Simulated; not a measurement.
The rutherfordium ion Rf8+, 96 electrons, occupied as [Hg] 5f10 6p4 6d2 (not the ground configuration). All-electron calculation, scalar-relativistic Kohn-Sham, r2SCAN, spin-polarised, spherical densities, finite nucleus; open shells are filled with parallel spins first (spin-orbit coupling, left out, can overturn this in heavy ions); meta-GGA in the generalised Kohn-Sham scheme; Fermi nuclear charge, rms radius 5.95 fm (estimated from 0.836 A^(1/3) + 0.57 fm). Program: a radial shooting solver on a logarithmic mesh with Libxc functionals.

Normalised radial functions P(r) = r R(r), r in bohr:

r           6p up    7s up
0.00186    0.0116   0.0829
0.002521   0.0184   0.0912
0.003417   0.0289   0.0959
0.004593   0.0443   0.0939
0.006225   0.0674   0.0814
0.00837    0.0985   0.0551
0.01134    0.1393   0.0109
0.01537    0.1842  -0.0476
0.02067    0.2184  -0.1055
0.02801    0.2176  -0.1386
0.03766    0.1490  -0.1108
0.05104   -0.0089  -0.0030
0.06917   -0.2086   0.1394
0.093     -0.3048   0.1902
0.126     -0.1415   0.0422
0.1708     0.2346  -0.2067
0.2297     0.4186  -0.2271
0.3113     0.0619   0.1121
0.4185    -0.5021   0.3677
0.5672    -0.4908   0.0633
0.7686     0.2852  -0.4656
1.033      0.9868  -0.3972
1.401      0.9929   0.3289
1.898      0.5109   0.8578
2.552      0.1371   0.6789
3.459      0.0153   0.2373
4.65       0.0006   0.0353
6.302      0.0000   0.0016

6p up: eigenvalue -148.12 eV, 4 radial nodes at r = 0.0503, 0.142, 0.321, 0.699 bohr, <r> = 1.28 bohr, 90 % of the charge inside 1.79 bohr. 7s up (empty): eigenvalue -85.789 eV, 6 radial nodes at r = 0.0121, 0.0514, 0.133, 0.287, 0.587, 1.24 bohr, <r> = 2.06 bohr, 90 % of the charge inside 2.86 bohr.

The calculation behind this took 0.45 s on one thread of Arm Neoverse N1. The host was shared with other jobs.
